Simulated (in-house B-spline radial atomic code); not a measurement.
Ionisation energies along the 76-electron series, configuration 1s2 2s2 2p6 3s2 3p6 3d10 4s2 4p6 4d10 4f14 5s2 5p6 5d3/2(4) 5d5/2(4), as differences of self-consistent energies. Dirac energy differences include first-order Breit, QED and recoil terms. NIST's values go from ground level to ground level; the uncertainty of those that are theory runs from under 0.1 % in few-electron ions to several per cent in heavy many-electron ones. Computed with a radial B-spline atomic code at the basis-set limit: Dirac-Hartree-Fock, jj configuration that fills j = l - 1/2 first, finite nuclei.

A number in brackets counts the electrons of a j subshell.

```json
{"ion": "Ra12+", "configuration after": "[Xe] 4f14 5d3/2(4) 5d5/2(3)", "ionisation energy (eV)": "250.9", "IE/(q+1)² (eV)": "1.4845", "-ε less Coulomb ΔSCF (eV)": "0.93957", "Breit and QED recoil part (eV)": "-0.028444", "tabulated value (eV)": "250", "tabulated kind": "tabulated theory", "computed minus tabulated (eV)": "0.9"}
{"ion": "Ac13+", "configuration after": "[Xe] 4f14 5d3/2(4) 5d5/2(3)", "ionisation energy (eV)": "?", "IE/(q+1)² (eV)": "?", "-ε less Coulomb ΔSCF (eV)": "?", "Breit and QED recoil part (eV)": "?", "tabulated value (eV)": "?", "tabulated kind": "tabulated theory", "computed minus tabulated (eV)": "?"}
{"ion": "Th14+", "configuration after": "[Xe] 4f14 5d3/2(4) 5d5/2(3)", "ionisation energy (eV)": "?", "IE/(q+1)² (eV)": "?", "-ε less Coulomb ΔSCF (eV)": "?", "Breit and QED recoil part (eV)": "?", "tabulated value (eV)": "?", "tabulated kind": "tabulated theory", "computed minus tabulated (eV)": "?"}
{"ion": "Pa15+", "configuration after": "[Xe] 4f14 5d3/2(4) 5d5/2(3)", "ionisation energy (eV)": "342.6", "IE/(q+1)² (eV)": "1.3381", "-ε less Coulomb ΔSCF (eV)": "0.92569", "Breit and QED recoil part (eV)": "-0.067613", "tabulated value (eV)": "342", "tabulated kind": "tabulated theory", "computed minus tabulated (eV)": "0.6"}
{"ion": "U16+", "configuration after": "[Xe] 4f14 5d3/2(4) 5d5/2(3)", "ionisation energy (eV)": "375.5", "IE/(q+1)² (eV)": "1.2994", "-ε less Coulomb ΔSCF (eV)": "0.92288", "Breit and QED recoil part (eV)": "-0.083185", "tabulated value (eV)": "375", "tabulated kind": "tabulated theory", "computed minus tabulated (eV)": "0.5"}
{"ion": "Np17+", "configuration after": "[Xe] 4f14 5d3/2(4) 5d5/2(3)", "ionisation energy (eV)": "409.7", "IE/(q+1)² (eV)": "1.2644", "-ε less Coulomb ΔSCF (eV)": "0.92071", "Breit and QED recoil part (eV)": "-0.10003", "tabulated value (eV)": "408", "tabulated kind": "tabulated theory", "computed minus tabulated (eV)": "1.7"}
{"ion": "Pu18+", "configuration after": "[Xe] 4f14 5d3/2(4) 5d5/2(3)", "ionisation energy (eV)": "445.0", "IE/(q+1)² (eV)": "1.2327", "-ε less Coulomb ΔSCF (eV)": "0.9191", "Breit and QED recoil part (eV)": "-0.11822", "tabulated value (eV)": "444", "tabulated kind": "tabulated theory", "computed minus tabulated (eV)": "1.0"}
{"ion": "Am19+", "configuration after": "[Xe] 4f14 5d3/2(4) 5d5/2(3)", "ionisation energy (eV)": "481.5", "IE/(q+1)² (eV)": "1.2037", "-ε less Coulomb ΔSCF (eV)": "0.91795", "Breit and QED recoil part (eV)": "-0.13775", "tabulated value (eV)": "481", "tabulated kind": "tabulated theory", "computed minus tabulated (eV)": "0.5"}
```

(1) Fill in the row of Ac13+.

(2) Fill in the row of Th14+.

Results:

(1) ionisation energy (eV): 280.2; IE/(q+1)² (eV): 1.4297; -ε less Coulomb ΔSCF (eV): 0.93385; Breit and QED recoil part (eV): -0.04027; tabulated value (eV): 279; computed minus tabulated (eV): 1.2.

(2) ionisation energy (eV): 310.8; IE/(q+1)² (eV): 1.3813; -ε less Coulomb ΔSCF (eV): 0.9293; Breit and QED recoil part (eV): -0.053327; tabulated value (eV): 310; computed minus tabulated (eV): 0.8.

Run times: 16 timed runs behind this took 0.76 to 1.5 s of wall time each (median 1.2 s), on one thread (processor not recorded).
